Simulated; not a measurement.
Reactions of `N[Si](N)(N)O`.

Gas-phase electronic energies from the program, PBE0-D4/def2-TZVP geometries. CCSD(T)/CBS is the MP2 limit (def2-TZVPP, def2-QZVPP) plus CCSD(T) − MP2 in def2-TZVPP, frozen cores. This one scheme is used for every species. For Br, Mg outer-core shells are correlated without core-valence functions, which leaves a few kJ/mol of doubt a bond. Scalar relativity is left out up to krypton. Each species was taken in one conformer, which may not be the lowest.

| reaction | HF/CBS(def2) (kJ/mol) | CCSD/CBS(def2) (kJ/mol) | CCSD(T)/CBS(def2) (kJ/mol) |
| --- | --- | --- | --- |
| `N[Si](N)(N)O` + H₂ → `N[SiH](N)O` + NH₃ | 37 | 47 | 50 |
| `N[Si](N)(N)O` → `N[Si]N` + `NO` | 552 | 551 | 548 |
| `N[Si](N)(N)O` + `NC(F)(F)O[SiH3]` → `N[Si](N)(O)O[SiH3]` + `NC(N)(F)F` | -85 | -80 | -79 |
| `N[Si](N)(N)O` + `CC1CO1` → `N[SiH](N)O` + `NCC1CO1` | 148 | 149 | 148 |
| `N[Si](N)(N)O` + `[F][Mg][Br]` → `N[Si](N)(O)Br` + `[NH2][Mg][F]` | 135 | 109 | 106 |
| `N[Si](N)(N)O` + CH₄ → `C[Si](N)(N)N` + H₂O | 140 | 121 | 119 |
| `N[Si](N)(N)O` + silanol → `N[Si](N)(O)O[SiH3]` + NH₃ | -79 | -71 | -70 |

Largest T1 diagnostic: 0.013, for `N[Si]N`.

Wall-clock times of runs on species here: PBE0-D4/def2-TZVP vibrational analysis (15 runs), 0.15 s to 3.2 min each. They ran on 2 to 4 threads of various AMD EPYC, Arm Neoverse and Intel Xeon processors (where recorded). Some shared hosts; development build.
